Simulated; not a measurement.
Results at the PBE0-D4/def2-TZVP geometry: LUMO energy (ωB97M-V/def2-TZVPP) 0.89 eV; size of the dipole moment (ωB97M-V/def2-TZVPP) 2.47 D; LUMO energy (PBE0/def2-TZVPP) -1.32 eV.

Each molecule was computed in one conformer, which needn't be the lowest.

Task: Which molecule gave them?
A. `N[SiH2]C(=O)[SeH]`
B. `[AlH2]/[CH]=[CH]/[SnH3]`
C. `C=NB(F)[SiH3]`
D. `N[SiH]1OC[Se]1`

Result: A. The others give `N[SiH]1OC[Se]1`: 1.55, 1.60, -0.34; `[AlH2]/[CH]=[CH]/[SnH3]`: -0.11, 0.20, -1.85; `C=NB(F)[SiH3]`: 0.67, 3.15, -1.51.

Wall-clock times of runs on species here: PBE0-D4/def2-TZVP relaxation (4 runs), 28 to 65 s each. They ran on 4 threads of various Arm Neoverse and Intel Xeon processors. Shared hosts; development build.
